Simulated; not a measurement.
Born–Oppenheimer molecular dynamics of AlH6NO3 (11 atoms, charge 0, multiplicity 1). It starts at the highest image of a converged band, a first-order saddle point between two minima.

Method: RKS B3LYP-D4/def2-SVP.

| Item | Value |
| --- | --- |
| ensemble | NVE (velocity Verlet) |
| time step | 0.5 fs |
| steps asked | 200 |
| starting velocities drawn for | 100 K |
| seed | 5302 |

First frame:

```xyz
11
Properties=species:S:1:pos:R:3
Al -0.083 -0.412 0.328
O 1.044 -0.078 -1.196
O 0.782 -0.919 1.716
O -1.424 -1.335 -0.216
H 0.517 0.909 -1.013
N -0.373 1.441 0.009
H 0.803 -0.483 -2.041
H 1.727 -0.831 1.861
H -1.676 -2.171 0.184
H -1.310 1.727 -0.274
H -0.009 2.152 0.642
```

What does the run give?

The run went to its last step.

| Property | Result |
| --- | --- |
| steps done | 200 |
| time covered | 100 fs |
| mean temperature over the second half | 487 K |
| spread of the potential energy over the second half | 5.9 meV per atom |
| mean potential energy of the second half above the start | -40.9 meV per atom |

The conserved energy stayed within 0.24 meV per atom of its start (net change -0.017 meV per atom), so the integration is sound. The kinetic energy rose, since the run started high on the potential surface and went downhill. A run of 0.1 ps of so small a system gives no equilibrium averages. The orbitals stay closed-shell, which can raise the energy where a bond breaks towards radicals; this wasn't checked here.

What happens to the structure?

Between its relaxed ends the band would form O2–H5 and break H5–N6. These pairs go: O2–H5 1.13 → 3.42 Å, H5–N6 1.46 → 1.06 Å. In the last frame they stand as before the step (other bonds may differ from the relaxed reactants and products). It ends as one piece, AlH6NO3. Pairs count as bonded within 1.25 times the sum of covalent radii (0.12 Å more for H–H). Another seed would give other details.

How do temperature and energy run in time?


```tsv
time (fs)	T (K)	potential energy less start (eV)	conserved less start (meV/atom)
0.0	100	0.000	0.00
3.0	83	0.020	0.04
6.0	73	0.032	0.04
9.0	68	0.037	0.01
12.0	49	0.060	0.04
15.0	47	0.062	0.03
18.0	55	0.052	0.02
21.0	68	0.037	0.04
24.0	132	-0.037	0.04
27.0	264	-0.191	-0.03
30.0	298	-0.230	0.07
33.0	374	-0.320	-0.05
36.0	419	-0.371	0.06
39.0	600	-0.582	-0.04
42.0	708	-0.709	-0.22
45.0	526	-0.494	0.10
48.0	570	-0.549	-0.15
51.0	586	-0.568	-0.21
54.0	463	-0.421	0.10
57.0	583	-0.563	-0.17
60.0	570	-0.548	-0.08
63.0	444	-0.399	0.05
66.0	414	-0.367	-0.09
69.0	387	-0.333	0.10
72.0	482	-0.445	-0.02
75.0	472	-0.434	-0.06
78.0	399	-0.346	0.15
81.0	489	-0.453	-0.04
84.0	487	-0.450	-0.04
87.0	456	-0.413	0.10
90.0	537	-0.509	-0.06
93.0	516	-0.484	-0.04
96.0	463	-0.423	-0.01
99.0	500	-0.467	-0.13
```

The run took 7.1 min on 2 threads of Arm Neoverse V2, on a shared host, peak memory 0.21 GiB.
